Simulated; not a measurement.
Polarisabilities and homonuclear dispersion coefficients (atomic units). Method: scalar-relativistic Kohn-Sham, LB94 model potential, spin-unpolarised, spherical densities, finite nucleus; Fermi nuclear charge, rms radius of each element as measured or else 0.836 A^(1/3) + 0.57 fm; computed with a radial shooting solver on a logarithmic mesh with Libxc functionals. Response by self-consistent Sternheimer equations with the Hartree and adiabatic LDA kernel, the relativistic mass of each level held fixed and spin-orbit coupling left out. "Uncoupled" leaves out the induced potential. Quadrupole and octupole values are given only where no p, d or f shell is open.

species	configuration	alpha1 (bohr^3)	alpha1, uncoupled	alpha2 (bohr^5)	alpha3 (bohr^7)	C6	C8	recommended alpha1
He	[He]	1.390	1.524	2.562	11.08	1.468	14.69	1.38375 +/- 2e-05
Li+	[He]	0.1984	0.2123	0.1225	0.1836	0.08162	0.2793	-
Be2+	[He]	0.05388	0.05680	0.01637	0.01230	0.01169	0.01988	-
B3+	[He]	0.02018	0.02107	0.003628	0.001633	0.002699	0.002731	-
C4+	[He]	0.009177	0.009517	0.001088	0.0003256	0.0008321	0.0005571	-
N5+	[He]	0.004751	0.004903	0.0003991	0.00008506	0.0003103	0.0001468	-
O6+	[He]	0.002699	0.002775	0.0001689	0.00002694	0.0001314	0.00004618	-
F7+	[He]	0.001644	0.001685	0.00007959	9.853e-06	0.00006145	0.00001679	-
Ne8+	[He]	0.001058	0.001081	0.00004077	4.030e-06	0.00003147	6.959e-06	-

Recommended values: Schwerdtfeger and Nagle, table of static dipole polarisabilities (2023 update), measured or computed.

Cost: 9 timed runs behind this needed 0.08 s of wall time each, on one thread (processor not recorded).
